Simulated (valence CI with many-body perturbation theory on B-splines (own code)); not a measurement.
**Md XXI: calculated level list**

Level of theory: configuration interaction combined with many-body perturbation theory (CI+MBPT): three valence electrons over a frozen Dirac-Fock core [Xe] 4f14 5d10, a basis of 7 s, 7 p, 7 d, 7 f, 4 g, 2 h functions for each j, with the one-electron correlation potential Σ1 (screened to all orders), the two-electron term Σ2, the three-electron term Σ3, Breit, model QED; selected single and double excitations, second order for the rest, scaled by the run's own slope (own B-spline code, finite nucleus).

No measured spectrum was set against this ion. As an estimate, terms of the open shell hold to a few per cent of their energy, and close levels can change places; configurations with another count of f electrons can be misplaced by thousands of cm⁻¹. Excitations out of the core, of the other parity, are not computed and may begin above about 119 eV (a cautious bound); beyond it only levels of the ground parity were kept, without lifetimes.

Levels 1 to 45 of 201, with energies above the lowest level, (5f5/2 6s^2) J=5/2. "Leading %" is the weight of the configuration and term that name the level; weights of strongly mixed levels are sums over their largest components and can fall short. In the jj column 3d3/2^4 stands for four electrons in 3d with j = 3/2.

```tsv
No.	Configuration	Term	J	E (cm⁻¹)	Leading %	Leading jj	g
1	5f 6s2	2F°	5/2	0	99	5f5/2 6s^2 (99 %)	0.855
2	5f 6s2	2F°	7/2	29079	99	5f7/2 6s^2 (99 %)	1.141
3	6s2 6p	2P°	1/2	122860	99	6s^2 6p1/2 (99 %)	0.664
4	5f2 6s	4H	7/2	132350	88	5f5/2^2 6s (97 %)	0.693
5	5f2 6s	4H	9/2	139350	62	5f5/2^2 6s (89 %)	0.984
6	5f2 6s	4F	3/2	143540	82	5f5/2^2 6s (89 %)	0.474
7	5f2 6s	4F	5/2	148980	63	5f5/2^2 6s (84 %)	1.048
8	5f2 6s	4H	11/2	161210	91	5f5/2 5f7/2 6s (95 %)	1.127
9	5f2 6s	4H	9/2	164980	32	5f5/2 5f7/2 6s (92 %)	1.101
10	5f2 6s	4F	7/2	165640	86	5f5/2 5f7/2 6s (98 %)	1.186
11	5f2 6s	2H	9/2	173140	62	5f5/2 5f7/2 6s (94 %)	1.035
12	5f2 6s	2F	5/2	175110	42	5f5/2 5f7/2 6s (84 %)	1.027
13	5f2 6s	2G	7/2	176200	54	5f5/2 5f7/2 6s (92 %)	0.971
14	5f2 6s	4P	1/2	177040	80	5f5/2^2 6s (80 %)	2.459
15	5f2 6s	4H	13/2	177810	82	5f5/2 5f7/2 6s (54 %)	1.202
16	5f2 6s	4P	3/2	187600	64	5f5/2 5f7/2 6s (92 %)	1.381
17	5f2 6s	4P	5/2	187940	48	5f5/2 5f7/2 6s (99 %)	1.266
18	5f2 6s	2I	11/2	189950	50	5f5/2 5f7/2 6s (88 %)	1.005
19	5f2 6s	2D	3/2	195690	33	5f5/2 5f7/2 6s (81 %)	1.214
20	5f2 6s	2G	9/2	198030	50	5f7/2^2 6s (97 %)	1.196
21	5f2 6s	2I	13/2	203950	82	5f7/2^2 6s (54 %)	1.103
22	5f2 6s	2P	1/2	206200	85	5f5/2 5f7/2 6s (89 %)	0.931
23	5f2 6s	2F	7/2	208100	68	5f7/2^2 6s (94 %)	1.079
24	5f2 6s	2I	11/2	209320	49	5f7/2^2 6s (83 %)	1.010
25	5f2 6s	2D	5/2	216870	49	5f7/2^2 6s (98 %)	1.338
26	5f2 6s	2P	3/2	227120	70	5f7/2^2 6s (82 %)	1.188
27	5f 6s 6p	4G	5/2	246520	65	5f5/2 6s 6p1/2 (99 %)	0.717
28	5f2 6s	2S	1/2	258450	82	5f7/2^2 6s (90 %)	1.944
29	5f 6s 6p	4G	7/2	264130	47	5f5/2 6s 6p1/2 (93 %)	1.015
30	5f 6s 6p	4F	3/2	270070	53	5f5/2 6s 6p1/2 (97 %)	0.632
31	5f 6s 6p	2D	5/2	271760	25	5f5/2 6s 6p1/2 (94 %)	1.070
32	5f 6s 6p	4D	7/2	280240	41	5f7/2 6s 6p1/2 (96 %)	1.244
33	5f3	4I°	9/2	287040	71	5f5/2^3 (92 %)	0.787
34	5f 6s 6p	4G	9/2	297890	35	5f7/2 6s 6p1/2 (98 %)	1.198
35	5f 6s 6p	2D	5/2	302510	41	5f7/2 6s 6p1/2 (94 %)	1.039
36	5f 6s 6p	2G	7/2	304590	50	5f7/2 6s 6p1/2 (96 %)	1.041
37	5f3	4F°	3/2	305830	42	5f5/2^3 (91 %)	0.759
38	5f3	4I°	11/2	310120	91	5f5/2^2 5f7/2 (97 %)	0.975
39	5f3	4G°	5/2	317990	50	5f5/2^3 (83 %)	0.781
40	5f3	2G°	9/2	322180	35	5f5/2^2 5f7/2 (91 %)	1.009
41	5f3	4I°	13/2	324970	68	5f5/2^2 5f7/2 (69 %)	1.056
42	5f3	4S°	3/2	327470	45	5f5/2^2 5f7/2 (95 %)	1.386
43	5f3	4F°	5/2	328020	62	5f5/2^2 5f7/2 (94 %)	0.946
44	5f3	2G°	7/2	329690	50	5f5/2^2 5f7/2 (96 %)	1.017
45	5f3	2K°	15/2	335620	41	5f5/2^2 5f7/2 (69 %)	1.096
```

The ionisation energy to 6s2 1S_0 of the next ion comes out as 425.89 eV (NIST: 438 ± 22 eV (theoretical)). All 201 levels together are meant to be complete up to 957310 cm⁻¹.

Cost: the run behind this took 1.7 min of wall time on one thread of Intel Xeon at 2.3 GHz. The host was shared with other jobs, which can slow a run.
